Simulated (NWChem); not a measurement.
C$_{4}$H$_{4}$O$_{2}$; SMILES C1OC(=C=C)O1

```xyz
10

C      0.0000     0.0000     2.6489
C      0.0000     0.0000     1.3400
C      0.0000     0.0000     0.0379
O      0.0000     1.0292    -0.8972
C      0.0000     0.0000    -1.8953
O      0.0000    -1.0292    -0.8972
H      0.9236     0.0000     3.2314
H     -0.9236     0.0000     3.2314
H     -0.9092     0.0000    -2.5070
H      0.9092     0.0000    -2.5070
```
Atoms are numbered in this order, from 1.

Computed with NWChem. Pople sets run with spherical d functions. STO-3G and 3-21G are far too small for this property and stand as cheap habits. Coordinates come from a B3LYP/6-31G* (spherical d) optimisation. B3LYP is NWChem's, with the RPA form of VWN correlation. GIAO values for the isolated, static molecule; σ is the absolute isotropic shielding, δ = σ(reference) − σ with the isolated reference molecule computed at the same levels (13C: tetramethylsilane, 1H: tetramethylsilane, 17O: water).

```json
[
 {"level": "Hartree-Fock/6-31G*", "δ C1 (ppm)": "101.9", "δ C2 (ppm)": "188.5", "δ C3 (ppm)": "155.5", "δ O4 (ppm)": "70.4", "δ C5 (ppm)": "91.2", "δ H7 (ppm)": "5.98", "δ H9 (ppm)": "5.78", "relative time": "8"},
 {"level": "B3LYP/6-311G**", "δ C1 (ppm)": "113.8", "δ C2 (ppm)": "210.5", "δ C3 (ppm)": "174.6", "δ O4 (ppm)": "135.7", "δ C5 (ppm)": "106.6", "δ H7 (ppm)": "6.58", "δ H9 (ppm)": "5.97", "relative time": "30"},
 {"level": "Hartree-Fock/STO-3G", "δ C1 (ppm)": "95.7", "δ C2 (ppm)": "179.2", "δ C3 (ppm)": "136.7", "δ O4 (ppm)": "31.9", "δ C5 (ppm)": "84.2", "δ H7 (ppm)": "5.64", "δ H9 (ppm)": "3.77", "relative time": "1"}
]
```

Relative times are rough (shared machine, one core).
